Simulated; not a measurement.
Consider the redistribution: `CC([SiH3])BF` + `OB[O][SnH3]` → `OBOBF` + `C[CH]([SiH3])[SnH3]`.

Computed with an electronic-structure code on PBE0-D4/def2-TZVP structures; ΔE is electronic, products minus reactants. CBS: MP2 limit from def2 TZ/QZ plus the TZ coupled-cluster correction, frozen cores. DFT in def2-TZVPP. B3LYP here is the variant with VWN-RPA as its local correlation; programs differ in this. def2 core potentials past Kr. For Sn outer-core shells are correlated without core-valence functions, which leaves a few kJ/mol of doubt a bond. Each species was taken in one conformer, which may not be the lowest.

| level | ΔE (kcal/mol) | difference from CCSD(T)/CBS |
| --- | --- | --- |
| PBE-D4 | -13.5 | 1.2 |
| r2SCAN-D4 | -13.3 | 1.4 |
| PBE0-D4 | -14.5 | 0.2 |
| B3LYP-D4 | -14.5 | 0.2 |
| B2PLYP | -14.1 | 0.6 |
| PBE | -13.0 | 1.7 |
| PBE0 | -14.0 | 0.7 |
| MP2/def2-TZVPP | -15.6 | -0.9 |
| SCS-MP2/def2-TZVPP | -14.7 | 0.0 |
| CCSD/def2-TZVPP | -14.9 | -0.2 |
| CCSD(T)/def2-TZVPP | -14.8 | -0.1 |
| HF/def2-QZVPP | -14.6 | 0.1 |
| MP2/def2-QZVPP | -15.5 | -0.8 |
| SCS-MP2/def2-QZVPP | -14.7 | 0.0 |
| MP2/CBS(def2) | -15.6 | -0.9 |
| CCSD/CBS(def2) | -14.9 | -0.2 |
| CCSD(T)/CBS | -14.7 | 0 |

Largest T1 diagnostic among the species: 0.014.

From PBE to PBE0 (25 % exact exchange), in def2-TZVPP and without D4, ΔE moves by −1.0 kcal/mol. The D4 term adds −0.8 kcal/mol with B3LYP and −0.5 kcal/mol with PBE0; it sums over pairs of atoms, weighted by their polarisabilities, and B3LYP, whose exchange is more repulsive, gets the larger term.

CCSD(T)/CBS has its own doubt, a few kJ/mol and more with outer-core shells, so smaller differences from it don't rank the levels.

Wall-clock times of runs on species here (8 to 14 atoms): PBE-D4/def2-TZVPP single point (4 runs), 1.9 to 3.8 s each on 2 to 4 threads, plus one NVIDIA H100 GPU for one of the runs; PBE0-D4/def2-TZVP vibrational analysis (2 runs), 83 s to 2.5 min each on 2 to 4 threads. They ran on various AMD EPYC, Arm Neoverse and Intel Xeon processors. The hosts and some GPUs were shared, and the program was a development build.
